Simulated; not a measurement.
TiCpCl2(PH3) (C₅H₈Cl₂PTi). The state is a doublet with charge 0. Geometry r2SCAN-D4/def2-SVP.

```
atom   x (Å)   y (Å)   z (Å)
 Ti1  -0.540  -0.765   0.340
  C2   0.436   1.239  -0.562
  C3  -0.420   1.587   0.518
  C4  -1.737   1.175   0.178
  C5  -1.688   0.572  -1.119
  C6  -0.343   0.618  -1.573
  H7   1.509   1.434  -0.612
  H8  -0.117   2.042   1.461
  H9  -2.619   1.274   0.812
 H10  -2.527   0.126  -1.656
 H11   0.030   0.196  -2.507
Cl12  -0.685  -2.723  -0.812
Cl13  -0.915  -1.198   2.536
 P14   1.913  -1.248   0.667
 H15   2.798  -1.369  -0.439
 H16   2.159  -2.507   1.269
 H17   2.747  -0.452   1.499
```

No other spin state of charge 0 was run.

Estimate the α-spin orbital energies around the gap (eV) with HF/STO-3G, PBE-D4/def2-SVP, PBE0-D4/def2-SVP, r2SCAN0-D4/def2-TZVP, BHLYP-D4/def2-TZVP.


```json
{"orbital": "HOMO−5", "HF/STO-3G": "-9.52", "PBE-D4/def2-SVP": "-7.11", "PBE0-D4/def2-SVP": "-8.52", "r2SCAN0-D4/def2-TZVP": "-8.99", "BHLYP-D4/def2-TZVP": "-9.94"}
{"orbital": "HOMO−4", "HF/STO-3G": "-9.37", "PBE-D4/def2-SVP": "-6.91", "PBE0-D4/def2-SVP": "-8.22", "r2SCAN0-D4/def2-TZVP": "-8.62", "BHLYP-D4/def2-TZVP": "-9.53"}
{"orbital": "HOMO−3", "HF/STO-3G": "-9.14", "PBE-D4/def2-SVP": "-6.85", "PBE0-D4/def2-SVP": "-8.12", "r2SCAN0-D4/def2-TZVP": "-8.55", "BHLYP-D4/def2-TZVP": "-9.48"}
{"orbital": "HOMO−2", "HF/STO-3G": "-8.51", "PBE-D4/def2-SVP": "-6.69", "PBE0-D4/def2-SVP": "-7.87", "r2SCAN0-D4/def2-TZVP": "-8.06", "BHLYP-D4/def2-TZVP": "-8.77"}
{"orbital": "HOMO−1", "HF/STO-3G": "-8.02", "PBE-D4/def2-SVP": "-6.08", "PBE0-D4/def2-SVP": "-7.25", "r2SCAN0-D4/def2-TZVP": "-7.56", "BHLYP-D4/def2-TZVP": "-8.33"}
{"orbital": "HOMO", "HF/STO-3G": "-4.25", "PBE-D4/def2-SVP": "-3.60", "PBE0-D4/def2-SVP": "-5.50", "r2SCAN0-D4/def2-TZVP": "-5.93", "BHLYP-D4/def2-TZVP": "-7.50"}
{"orbital": "LUMO", "HF/STO-3G": "6.68", "PBE-D4/def2-SVP": "-2.87", "PBE0-D4/def2-SVP": "-1.81", "r2SCAN0-D4/def2-TZVP": "-1.87", "BHLYP-D4/def2-TZVP": "-0.65"}
{"orbital": "LUMO+1", "HF/STO-3G": "7.46", "PBE-D4/def2-SVP": "-2.41", "PBE0-D4/def2-SVP": "-1.33", "r2SCAN0-D4/def2-TZVP": "-1.33", "BHLYP-D4/def2-TZVP": "-0.10"}
{"orbital": "LUMO+2", "HF/STO-3G": "8.68", "PBE-D4/def2-SVP": "-1.65", "PBE0-D4/def2-SVP": "-0.69", "r2SCAN0-D4/def2-TZVP": "-0.69", "BHLYP-D4/def2-TZVP": "0.36"}
{"orbital": "LUMO+3", "HF/STO-3G": "9.01", "PBE-D4/def2-SVP": "-0.98", "PBE0-D4/def2-SVP": "0.02", "r2SCAN0-D4/def2-TZVP": "-0.05", "BHLYP-D4/def2-TZVP": "0.86"}
{"orbital": "LUMO+4", "HF/STO-3G": "9.69", "PBE-D4/def2-SVP": "-0.59", "PBE0-D4/def2-SVP": "0.19", "r2SCAN0-D4/def2-TZVP": "0.23", "BHLYP-D4/def2-TZVP": "1.13"}
{"orbital": "LUMO+5", "HF/STO-3G": "10.40", "PBE-D4/def2-SVP": "-0.37", "PBE0-D4/def2-SVP": "0.47", "r2SCAN0-D4/def2-TZVP": "0.39", "BHLYP-D4/def2-TZVP": "1.15"}
{"orbital": "β HOMO", "HF/STO-3G": "-7.91", "PBE-D4/def2-SVP": "-6.05", "PBE0-D4/def2-SVP": "-7.23", "r2SCAN0-D4/def2-TZVP": "-7.53", "BHLYP-D4/def2-TZVP": "-8.28"}
{"orbital": "β LUMO", "HF/STO-3G": "6.99", "PBE-D4/def2-SVP": "-2.48", "PBE0-D4/def2-SVP": "-1.38", "r2SCAN0-D4/def2-TZVP": "-1.41", "BHLYP-D4/def2-TZVP": "-0.34"}
```

Timing: 5 timed runs behind this (inputs of 17 atoms) took 2 s to 3.8 min of wall time each (median 16 s), on 4 threads of Arm Neoverse V1. For example: PBE-D4/def2-SVP single point, 9.5 s; PBE0-D4/def2-SVP single point, 16 s; BHLYP-D4/def2-TZVP single point, 3.4 min; r2SCAN0-D4/def2-TZVP single point, 3.8 min. Launch command: `dft run in.yaml --threads 4 --pin off --events-out ev --progress --plain --max-ram 6963MiB`. Each time covers all that its run computed. The hosts were shared, and the program was a development build.
